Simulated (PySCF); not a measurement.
# A series of derivatives of C=C1CCS[SiH]1O

Parent skeleton `[CH2:1]=[C:2]1[CH2:3][CH2:4][S:5][SiH:6]1[OH:7]`; one hydrogen on atom 3 is replaced by X. Hydrogens on one atom are averaged.

[PySCF 2.14: GFN2-xTB structure; shieldings: GIAO PBE0/pcSseg-1; no relativistic terms; in vacuum; one computed conformer]

Chemical shifts δ = σref − σ; $^{13}$C (σref 186.93) and $^{29}$Si (σref 349.16) and $^{1}$H (σref 31.72) vs TMS; $^{33}$S (σref 503.73) against CS2; $^{17}$O (σref 336.08) vs H2O, all at this level.

Problem. Give δ (ppm) for X = allyl, ethynyl, C2H5, CH2SiH3, cPr, isopropenyl, OCH3.

Solution. 
```csv
X,SMILES,C1,C2,C3,C4,S5,Si6,O7,H(C1),H(C3)
allyl,C=CC[C@@H]1CS[Si@H](O)C1=C,133.4,165.0,51.0,36.3,-141.6,-0.6,49.2,6.15,2.26
ethynyl,C#C[C@@H]1CS[Si@@H](O)C1=C,138.2,157.1,41.1,39.5,-119.6,-0.6,45.8,6.53,3.27
C2H5,C=C1[C@@H](CC)CS[Si@H]1O,135.5,161.5,54.2,42.3,-130.1,-1.2,50.6,6.10,2.07
CH2SiH3,C=C1[C@@H](C[SiH3])CS[Si@@H]1O,129.6,167.1,52.0,39.0,-134.7,-3.3,44.8,5.93,2.49
cPr,C=C1[C@@H](C2CC2)CS[Si@@H]1O,130.9,162.8,60.2,40.5,-124.7,-2.8,46.4,5.91,1.28
isopropenyl,C=C(C)[C@@H]1CS[Si@@H](O)C1=C,131.2,159.9,57.7,38.6,-123.3,-3.5,41.7,5.90,2.63
OCH3,C=C1[C@@H](OC)CS[Si@@H]1O,132.3,158.4,88.2,40.5,-154.5,-4.6,35.8,5.97,3.50
```

Problem. Which position responds most, and to which substituents?

Solution. C3: from 41.1 ppm with ethynyl to 88.2 ppm with OCH3.

Experimental scales use liquid or dissolved standards, which lie at an offset from isolated H2O (liquid H2O: subtract about 36 ppm).

Timing: 7 timed runs behind this (PBE0/pcSseg-1 NMR shielding; inputs of 17 to 22 atoms) took 81 s to 3.4 min of wall time each (median 2 min), on one thread of Arm Neoverse N1 or Intel Xeon at 2.5 GHz. The hosts were shared with other jobs.
